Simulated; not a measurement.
W II, configuration [Kr] 4d10 4f14 5s2 5p5 5d4 6s1 6d1 (not the ground configuration). Calculated with a radial shooting solver on a logarithmic mesh with Libxc functionals: scalar-relativistic Kohn-Sham, Wu-Cohen GGA, spin-polarised, spherical densities, finite nucleus; open shells are filled with parallel spins first (spin-orbit coupling, left out, can overturn this in heavy ions); Fermi nuclear charge, rms radius 5.3658 fm.

Radial electron density D(r) = 4 pi r^2 rho(r):

```
   r/bohr * D(r) (the largest magnitude, 136, reaches the edge; | marks zero)
 0.002942 |             *
 0.004052 |                    *
 0.005625 |                            *
 0.007808 |                                   *
  0.01075 |                                       *
  0.01493 |                                       *
  0.02072 |                                    *
  0.02854 |                                     *
  0.03961 |                                              *
  0.05499 |                                                      *
  0.07573 |                                                *
   0.1051 |                                         *
   0.1448 |                                                 *
    0.201 |                                         *
    0.279 |                         *
   0.3842 |                             *
   0.5334 |                        *
   0.7404 |           *
     1.02 |      *
    1.415 |   *
    1.965 |*
    2.706 |*
    3.756 *
    5.173 *
    7.181 *
    9.968 *
    13.73 *
```

D(r) has 4 maxima, at r = 0.0124, 0.0568, 0.157, 0.420 bohr, and minima at 0.0239, 0.102, 0.295 bohr, inside which lie 1.91, 11.05, 29.86 electrons.

Run time: the calculation behind this took 0.25 s of wall time on one thread (processor not recorded).
